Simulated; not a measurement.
Problem. The mean radii <r> (bohr) of the occupied orbitals of an atom or ion are listed with their occupations. Calculated with a radial shooting solver on a logarithmic mesh with Libxc functionals: non-relativistic Kohn-Sham, TPSS, spin-polarised, spherical densities, point nucleus; meta-GGA in the generalised Kohn-Sham scheme.

orbital  occ.      <r>
1s up       1  0.01523
1s down     1  0.01522
2s up       1  0.06169
2s down     1  0.06175
2p up       1  0.05173

Name the element and its charge. Open shells, if any, are filled with parallel spins first.

Solution. Z = 99, einsteinium, charge +94: Es94+ in [He] 2s2 2p1. The 1s radius gives Z: for a bare nucleus <r> = 1.5/Z, 0.01515 bohr for Z = 99, and screening makes it slightly larger (0.01523 here). The occupations add up to 5, and the charge is Z minus that.

Time and hardware: the calculation behind this took 0.05 s on one thread (processor not recorded).
